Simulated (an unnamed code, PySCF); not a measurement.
Al(Cl)2(OH)(NH3) (AlCl2H4NO), SMILES N.[OH][Al]([Cl])[Cl] (of its parts, which are bonded in the computed structure), neutral, multiplicity 1. Atoms are numbered in the order given.

```xyz
9

Al    -0.1700     0.2518    -0.1927
Cl     1.8149     1.0123    -0.0054
Cl    -0.7984    -0.9992     1.4177
O     -1.3463     1.2190    -0.9857
H     -1.7516     2.0072    -0.6165
N      0.0223    -1.0598    -1.6936
H     -0.6148    -0.7587    -2.4371
H     -0.2337    -2.0097    -1.4133
H      0.9728    -1.0805    -2.0707
```

Geometry: r2SCAN-D4/def2-SVP. The structure was generated by enumeration; whether it is a known compound was not checked. One conformer was computed; it need not be the lowest.

Two levels are set side by side: PBE-D3(BJ)/def2-SVP (unnamed code) and r2SCAN-D4/def2-SVP (unnamed code). Each level has its own optimised geometry; the coordinates shown are those of the second. Frequencies come from the Hessian of PySCF at each geometry. Differences are taken from unrounded values.

```
quantity                            r2SCAN-D4  PBE-D3(BJ)  PBE-D3(BJ) minus r2SCAN-D4
----------------------------------  ---------  ----------  --------------------------
mean bond length (Å)                    1.502       1.512                       0.010
bond Al1–Cl2 (Å)                        2.134       2.143                       0.009
bond Al1–Cl3 (Å)                        2.134       2.143                       0.009
bond Al1–O4 (Å)                         1.717       1.733                       0.016
bond Al1–N6 (Å)                         2.003       2.016                       0.013
bond O4–H5 (Å)                          0.960       0.969                       0.009
bond N6–H7 (Å)                          1.024       1.031                       0.007
bond N6–H8 (Å)                          1.023       1.030                       0.007
bond N6–H9 (Å)                          1.023       1.030                       0.007
highest harmonic wavenumber (cm⁻¹)       3948        3824                        -124
mean harmonic wavenumber (cm⁻¹)          1167        1135                         -31
zero-point energy (kcal/mol)            35.02       34.09                       -0.93
```
